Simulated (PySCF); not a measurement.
# Calculated NMR data

- GFN2-xTB structure
- shielding tensors at PBE0/pcSseg-1 (GIAO)
- run in PySCF
- fast rotation and ring inversion assumed for equivalent nuclei, one conformer, no relativistic terms, gas phase

Referencing at the same level of theory: TMS for 1H, 13C. Splittings of carbon signals by F and P are missing where no couplings were computed. Where no couplings were computed, multiplicities follow the n + 1 count of equivalent neighbours, and m marks all less simple cases (inequivalent or close neighbours, rings, F or P nearby). Shifts are as computed. Against solution values, carbons near 30 ppm lie about +3 ppm off and those near 130 ppm about +5 ppm. Of 1211 compounds with measured shifts, 218 miss one by over three times the rms of a fit or turn the order of signals round; such compounds aren't used in these exercises.

**1.** SMILES CN1C(C#C)=C(C)C=N1, C7H8N2. 1H NMR (500 MHz, computed): δ 7.36 (s, 1H), 4.04 (s, 3H), 3.45 (s, 1H), 2.37 (s, 3H). 13C{1H} NMR (computed): δ 141.3, 131.6, 126.0, 97.8, 77.8, 39.2, 11.4.

**2.** `C(/[C@H](C#N)F)([SiH3])=C/[SiH3]`, C4H8FNSi2. 1H NMR (500 MHz, computed): δ 7.06 (m, 1H), 5.72 (m, 1H), 4.36 (s, 3H), 4.19 (d, 3H). 13C{1H} NMR (computed): δ 168.3 (C), 146.6 (CH), 119.5 (C), 84.0 (CH).

**3.** SMILES FC(F)(F)O/C=C/[C@H]1CO1, C5H5F3O2. 1H NMR (500 MHz, computed): δ 6.45 (m, 1H), 5.98 (m, 1H), 3.19 (m, 1H), 2.79 (m, 1H), 2.16 (m, 1H). 13C{1H} NMR (computed): δ 144.7 (CH), 130.2 (C), 119.5 (CH), 52.7 (CH2), 46.3 (CH).

Run times: 3 timed runs behind this (PBE0/pcSseg-1 NMR shielding; inputs of 15 to 17 atoms) took 29 s to 1.9 min of wall time each, on one thread of various Arm Neoverse and Intel Xeon processors. The hosts were shared with other jobs, which can slow a run.
